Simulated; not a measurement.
The numbers below are computed, except where a source is named.
Species: Lv I. Configuration: [Rn] 5f14 6d10 7s2 7p4 (a chosen configuration; the ground configuration is not known). Level of theory: scalar-relativistic Kohn-Sham, PBE, spin-polarised, spherical densities, finite nucleus; open shells are filled with parallel spins first (spin-orbit coupling, left out, can overturn this in heavy ions); Fermi nuclear charge, rms radius 6.12 fm (estimated from 0.836 A^(1/3) + 0.57 fm); hard spherical wall at 7 bohr (a radial shooting solver on a logarithmic mesh with Libxc functionals). Some entries of the table are withheld. Estimate them.

orbital  occ.  eigenvalue (eV)  r(max) (bohr)  <1/r> (bohr^-1)
1s up       1        -211996.3       0.004747            206.4
1s down     1        -211996.3       0.004747            206.4
2s up       1        -43962.78        0.03187            48.67
2s down     1        -43962.78        0.03187            48.67
2p up       3        -32114.92        0.03033            32.97
2p down     3        -32114.91        0.03033            32.97
3s up       1        -11894.18        0.09304            17.13
3s down     1        -11894.17        0.09304            17.13
3p up       3        -8750.184         0.1030            12.93
3p down     3        -8750.174         0.1030            12.93
3d up       5        -6984.913        0.08572            11.54
3d down     5        -6984.904        0.08572            11.54
4s up       1        -3467.124         0.2066            7.454
4s down     1        -3467.110         0.2066            7.454
4p up       3        -2451.730         0.2347            5.903
4p down     3        -2451.715         0.2347            5.903
4d up       5        -1781.355         0.2379            5.256
4d down     5        -1781.340         0.2379            5.256
4f up       7        -1178.198         0.1998            4.881
4f down     7        -1178.184         0.1998            4.881
5s up       1        -938.0641         0.4100            3.544
5s down     1        -938.0372         0.4100            3.544
5p up       3        -597.0030         0.4750            2.843
5p down     3        -596.9789         0.4750            2.843
5d up       5        -349.2834         0.5212            2.435
5d down     5        -349.2530         0.5212            2.435
6s up       1        -190.2767         0.7997            1.650
6s down     1        -190.2066         0.7997            1.650
5f up       7        -125.1453         0.5658            2.020
5f down     7        -125.1034         0.5658            2.020
6p up       3         -93.6887         0.9735            1.263
6p down     3         -93.6290         0.9737            1.263
6d up       5         -25.7998          1.215           0.9192
6d down     5         -25.5685          1.214           0.9245
7s up       1         -21.1777          1.744           0.6550
7s down     1         -20.4315          1.732           0.6630
7p up       3              (1)          2.509           0.4231
7p down     1              (2)          2.493           0.4222
7d up       0           3.8266          4.063           0.2881
7d down     0           4.6867          4.167           0.2814
6f up       0           7.6997          4.239              (3)
6f down     0           8.5680          4.378              (4)

Answer. 
(1) 7p up eigenvalue (eV): -5.1173
(2) 7p down eigenvalue (eV): -3.9764
(3) 6f up <1/r> (bohr^-1): 0.2830
(4) 6f down <1/r> (bohr^-1): 0.2775

Timing: the run behind this took 0.37 s (wall time) on one thread of Intel Xeon Platinum 8375C. The host was shared with other jobs.
